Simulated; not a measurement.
Stepwise reaction of `FC[SiH2]CF` with methanol, as a gas-phase model of exchange steps in deposition or etching. ΔE in kJ/mol.

Isolated molecules relaxed with PBE0-D4/def2-TZVP; ΔE leaves out vibrations. CCSD(T)/CBS is the MP2 limit (def2-TZVPP, def2-QZVPP) plus CCSD(T) − MP2 in def2-TZVPP, frozen cores. This one scheme is used for every species. DFT in def2-TZVPP. B3LYP here is the variant with VWN-RPA as its local correlation; programs differ in this. Each species was taken in one conformer, which may not be the lowest.

| step | reaction | PBE-D4 | B3LYP-D4 | ωB97M-V | CCSD(T)/CBS |
| --- | --- | --- | --- | --- | --- |
| 1 | `FC[SiH2]CF` + CH₃OH → `CO[SiH2]CF` + `CF` | -99.1 | -114.1 | -110.7 | -113.3 |

Give the row of step 2, `CO[SiH2]CF` + CH₃OH → `CO[SiH2]OC` + `CF`. (Estimate.)

The program gave:
| step | reaction | PBE-D4 | B3LYP-D4 | ωB97M-V | CCSD(T)/CBS |
| --- | --- | --- | --- | --- | --- |
| 2 | `CO[SiH2]CF` + CH₃OH → `CO[SiH2]OC` + `CF` | -117.1 | -130.3 | -127.7 | -130.7 |

By hand: ΔE of the 2 steps together at CCSD(T)/CBS.

(-113.3) + (-130.7) = -244.0 kJ/mol, or -122.0 kJ/mol a step.

In ΔE each step is lower than the one before. All are downhill at CCSD(T)/CBS. PBE-D4 differs from CCSD(T)/CBS by 13.6 to 14.2 kJ/mol a step. Isolated molecules leave out the surface, adducts and barriers. Largest T1 diagnostic: 0.011.

Wall-clock times of runs on species here (5 to 13 atoms): PBE-D4/def2-TZVPP single point (5 runs), 0.7 to 2.9 s each; B97M-V/def2-TZVPP single point (3 runs), 2.6 to 8.5 s each; PBE0-D4/def2-TZVP relaxation (5 runs), 4.2 to 53 s each; CCSD(T)/def2-TZVPP single point (5 runs), 1.5 s to 2.5 min each. They ran on 2 to 4 threads of Arm Neoverse V2 or Intel Xeon Platinum 8259CL (where recorded). Some hosts were shared, and the program was a development build.
